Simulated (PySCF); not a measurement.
C₅H₅B (SMILES C#CB(C)C#C), singlet, geometry from GFN2-xTB; PBE0/6-31G, IEF-PCM(acetonitrile) (PySCF).

Here is a job for PySCF.
```python
from pyscf import gto, scf, dft, solvent

mol = gto.Mole()
mol.atom = '''
    B     0.21210916   -0.23533561    0.16313951
    C    -1.22075383   -0.59799982   -0.13844718
    C    -2.36381469   -0.89729689   -0.37613354
    H    -3.36174875   -1.15806472   -0.58362719
    C     0.71452442    1.12619843   -0.25230428
    C     1.11697317    2.21284385   -0.58337274
    H     1.46851847    3.16137856   -0.87256713
    C     1.17521276   -1.24270801    0.90643791
    H     1.46528204   -0.83167868    1.87373015
    H     2.10144180   -1.38052973    0.34987320
    H     0.73310949   -2.22065271    1.07981253
'''
mol.basis = '6-31g'
mol.verbose = 4
mol.build()

mf = dft.RKS(mol)
mf.xc = 'pbe0'
mf = mf.PCM()
mf.with_solvent.method = 'IEF-PCM'
mf.with_solvent.eps = 35.688
mf.with_solvent.vdw_scale = 1.4
mf.kernel()
```

Output, abridged:

```
PySCF version 2.14.0

[INPUT] verbose = 4
[INPUT] num. atoms = 11
[INPUT] num. electrons = 40
[INPUT] charge = 0
[INPUT] spin (= nelec alpha-beta = 2S) = 0
[INPUT] symmetry False subgroup None
[INPUT] Mole.unit = angstrom
[INPUT] Symbol           X                Y                Z      unit          X                Y                Z       unit  Magmom
[INPUT]  1 B      0.212109160000  -0.235335610000   0.163139510000 AA    0.400828220912  -0.444719850257   0.308288993996 Bohr   0.0
[INPUT]  2 C     -1.220753830000  -0.597999820000  -0.138447180000 AA   -2.306890404214  -1.130055882339  -0.261627252918 Bohr   0.0
[INPUT]  3 C     -2.363814690000  -0.897296890000  -0.376133540000 AA   -4.466962373324  -1.695645374524  -0.710789376863 Bohr   0.0
[INPUT]  4 H     -3.361748750000  -1.158064720000  -0.583627190000 AA   -6.352784437099  -2.188425155321  -1.102895547949 Bohr   0.0
[INPUT]  5 C      0.714524420000   1.126198430000  -0.252304280000 AA    1.350255463114   2.128206594615  -0.476785989256 Bohr   0.0
[INPUT]  6 C      1.116973170000   2.212843850000  -0.583372740000 AA    2.110773379787   4.181668832928  -1.102414707137 Bohr   0.0
[INPUT]  7 H      1.468518470000   3.161378560000  -0.872567130000 AA    2.775097717165   5.974139654472  -1.648912900998 Bohr   0.0
[INPUT]  8 C      1.175212760000  -1.242708010000   0.906437910000 AA    2.220830254494  -2.348377791703   1.712919398823 Bohr   0.0
[INPUT]  9 H      1.465282040000  -0.831678680000   1.873730150000 AA    2.768981750844  -1.571644928840   3.540836814840 Bohr   0.0
[INPUT] 10 H      2.101441800000  -1.380529730000   0.349873200000 AA    3.971149468713  -2.608823096520   0.661164526325 Bohr   0.0
[INPUT] 11 H      0.733109490000  -2.220652710000   1.079812530000 AA    1.385376155420  -4.196425439673   2.040549947574 Bohr   0.0

nuclear repulsion = 159.061829102378
number of shells = 40
number of NR pGTOs = 152
number of NR cGTOs = 64
basis = 6-31g
ecp = {}

******** <class 'pyscf.solvent._attach_solvent.PCMRKS'> ********
method = PCMRKS
initial guess = minao
damping factor = 0
level_shift factor = 0
DIIS = <class 'pyscf.scf.diis.CDIIS'>
diis_start_cycle = 1
diis_space = 8
diis_damp = 0
SCF conv_tol = 1e-09
SCF conv_tol_grad = None
SCF max_cycles = 50
direct_scf = True
direct_scf_tol = 1e-13
XC library pyscf.dft.libxc version 7.1.2
    S. Lehtola, C. Steigemann, M. J. T. Oliveira, and M. A. L. Marques,  SoftwareX 7, 1–5 (2018)
XC functionals = pbe0
    C. Adamo and V. Barone,  J. Chem. Phys. 110, 6158 (1999)
    M. Ernzerhof and G. E. Scuseria,  J. Chem. Phys. 110, 5029 (1999)
radial grids:
    Treutler-Ahlrichs [JCP 102, 346 (1995); DOI:10.1063/1.469408] (M4) radial grids

becke partition: Becke, JCP 88, 2547 (1988); DOI:10.1063/1.454033
pruning grids: <function nwchem_prune>
grids dens level: 3
symmetrized grids: False
atomic radii adjust function: <function treutler_atomic_radii_adjust>
small_rho_cutoff = 0
******** <class 'pyscf.solvent.pcm.PCM'> (In testing) ********

WARN: PCM is an experimental feature. It is still in testing.
Features and APIs may be changed in the future.

lebedev_order = 29 (302 grids per sphere)
eps = 35.688
frozen = False
Set gradient conv threshold to 3.16228e-05
Initial guess from minao.
tot grids = 133680
PCM E_diel = -5.37742057497241e-05
Solvent Energy = -5.37742057497241e-05
init E= -218.60118882902
  HOMO = -0.330133482137414  LUMO = -0.143064207748477  gap/eV = 5.09041
PCM E_diel = -0.00731465687420719
Solvent Energy = -0.00731465687420719
cycle= 1 E= -217.904015283322  delta_E= 0.697  |g|= 0.402  |ddm|= 3.47
  HOMO = -0.246086302767937  LUMO = -0.0452022100903424  gap/eV = 5.46633
PCM E_diel = -0.00274329760208608
Solvent Energy = -0.00274329760208608
cycle= 2 E= -217.89350779537  delta_E= 0.0105  |g|= 0.455  |ddm|= 0.91
  HOMO = -0.283786710172106  LUMO = -0.0719848543563486  gap/eV = 5.76342
PCM E_diel = -0.00518417477431723
Solvent Energy = -0.00518417477431723
cycle= 3 E= -217.942067111147  delta_E= -0.0486  |g|= 0.187  |ddm|= 0.559
  HOMO = -0.29226966265174  LUMO = -0.0733657171017861  gap/eV = 5.95668
PCM E_diel = -0.0038183180468903
Solvent Energy = -0.0038183180468903
cycle= 4 E= -217.951303049675  delta_E= -0.00924  |g|= 0.0219  |ddm|= 0.188
  HOMO = -0.293861198440714  LUMO = -0.0748353857910025  gap/eV = 5.96000
PCM E_diel = -0.00397878565566895
Solvent Energy = -0.00397878565566895
cycle= 5 E= -217.951418426964  delta_E= -0.000115  |g|= 0.00787  |ddm|= 0.0318
  HOMO = -0.292726155259109  LUMO = -0.0741777791061431  gap/eV = 5.94700
PCM E_diel = -0.00394090063617974
Solvent Energy = -0.00394090063617974
cycle= 6 E= -217.951436273974  delta_E= -1.78e-05  |g|= 0.00115  |ddm|= 0.00959
  HOMO = -0.292726661530114  LUMO = -0.0740062985357741  gap/eV = 5.95168
PCM E_diel = -0.00393750014129935
Solvent Energy = -0.00393750014129935
cycle= 7 E= -217.951436693342  delta_E= -4.19e-07  |g|= 0.000208  |ddm|= 0.00171
  HOMO = -0.292734425629665  LUMO = -0.0740227601099637  gap/eV = 5.95145
PCM E_diel = -0.00393818840982838
Solvent Energy = -0.00393818840982838
cycle= 8 E= -217.951436699881  delta_E= -6.54e-09  |g|= 0.000195  |ddm|= 0.000402
  HOMO = -0.292735545432404  LUMO = -0.0740252381968052  gap/eV = 5.95141
PCM E_diel = -0.00393832890246232
Solvent Energy = -0.00393832890246232
cycle= 9 E= -217.951436709914  delta_E= -1e-08  |g|= 1.86e-05  |ddm|= 0.000183
  HOMO = -0.292734890655074  LUMO = -0.0740228967083851  gap/eV = 5.95146
PCM E_diel = -0.0039384010153307
Solvent Energy = -0.0039384010153307
cycle= 10 E= -217.951436710093  delta_E= -1.78e-10  |g|= 2.62e-06  |ddm|= 3.71e-05
  HOMO = -0.292735242940449  LUMO = -0.0740229507971395  gap/eV = 5.95146
PCM E_diel = -0.00393836243720366
Solvent Energy = -0.00393836243720366
Extra cycle  E= -217.951436710092  delta_E= 5.68e-14  |g|= 4.17e-06  |ddm|= 9.39e-06
converged SCF energy = -217.951436710092
```
